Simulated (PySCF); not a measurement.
**Relativistic terms along the 2-electron series**

Hartree-Fock calculated with PySCF 2.14 for the closed shells 1s1/2, each ion in its own even-tempered s, p basis with a Gaussian nucleus. DC is four-component Dirac-Coulomb; Gaunt and Breit enter at first order (for levels, after relaxing the spinors in their mean field); X2C-1e keeps the bare 1/r₁₂; QED is absent.

Interval 2p3/2 − 2p1/2 (empty levels) in eV:

```json
{"ion": "C⁴⁺", "bare X2C-1e": "0.02230", "screened X2C-1e": "0.01859", "DC": "0.01581", "DC+Breit": "0.01273", "bare/DC+Breit": "1.753", "screened/DC+Breit": "1.460"}
{"ion": "Ar¹⁶⁺", "bare X2C-1e": "3.670", "screened X2C-1e": "3.465", "DC": "3.332", "DC+Breit": "3.154", "bare/DC+Breit": "1.164", "screened/DC+Breit": "1.099"}
{"ion": "Cu²⁷⁺", "bare X2C-1e": "27.97", "screened X2C-1e": "26.99", "DC": "26.39", "DC+Breit": "25.54", "bare/DC+Breit": "1.095", "screened/DC+Breit": "1.057"}
{"ion": "Nb³⁹⁺", "bare X2C-1e": "120.7", "screened X2C-1e": "117.7", "DC": "115.9", "DC+Breit": "113.3", "bare/DC+Breit": "1.066", "screened/DC+Breit": "1.039"}
{"ion": "Te⁵⁰⁺", "bare X2C-1e": "331.8", "screened X2C-1e": "325.1", "DC": "321.5", "DC+Breit": "315.7", "bare/DC+Breit": "1.051", "screened/DC+Breit": "1.030"}
{"ion": "Eu⁶¹⁺", "bare X2C-1e": "761.3", "screened X2C-1e": "748.3", "DC": "741.9", "DC+Breit": "730.8", "bare/DC+Breit": "1.042", "screened/DC+Breit": "1.024"}
{"ion": "W⁷²⁺", "bare X2C-1e": "1556", "screened X2C-1e": "1532", "DC": "1522", "DC+Breit": "1502", "bare/DC+Breit": "1.035", "screened/DC+Breit": "1.020"}
{"ion": "Rn⁸⁴⁺", "bare X2C-1e": "3112", "screened X2C-1e": "3069", "DC": "3055", "DC+Breit": "3020", "bare/DC+Breit": "1.030", "screened/DC+Breit": "1.016"}
{"ion": "Md⁹⁹⁺", "bare X2C-1e": "6862", "screened X2C-1e": "6774", "DC": "6757", "DC+Breit": "6688", "bare/DC+Breit": "1.026", "screened/DC+Breit": "1.013"}
```

The bare one-electron operator overshoots most at low Z (ratio 1.75 for C⁴⁺, 1.03 for Md⁹⁹⁺), because the two-electron spin-orbit terms, set mainly by the inner electrons, fall against the nuclear term as σ/Z; here (ratio − 1) × Z is 4.5 for the first ion and 2.6 for the last. From Z = 18 to 101 the DC+Breit interval grows as Z to the power 4.44.

Cost: 9 timed runs behind this took 24 to 62 s of wall time each (median 34 s), on one thread of various Arm Neoverse and Intel Xeon processors. The hosts were shared with other jobs, which can slow a run.
